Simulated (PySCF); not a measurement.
## From orbital energies to the Hartree-Fock energy

System: HClO (SMILES OCl), singlet, geometry from GFN2-xTB. Level: HF/aug-cc-pVDZ run with PySCF. Sums are taken with unrounded values, so a last digit can differ.

Occupied orbital energies (Eh, each doubly occupied): -104.89333, -20.65372, -10.61398, -8.08212, -8.07735, -8.07712, -1.41495, -1.06647, -0.72277, -0.61229, -0.60290, -0.46959, -0.44530. One-electron energy -840.25500 Eh, nuclear repulsion 50.97242 Eh.

Work out the total energy, and say why twice the sum of orbital energies isn't the electronic energy.

Twice the sum of the occupied levels is -331.46379 Eh. It holds the one-electron energy once and the electron-electron energy twice, since each pair is counted from both sides: 2Σε = E1 + 2 E2. So E2 = (-331.46379 - (-840.25500))/2 = 254.39561 Eh, and E = E1 + E2 + E_nuc = -534.88697 Eh. PySCF's converged energy is -534.88697 Eh.
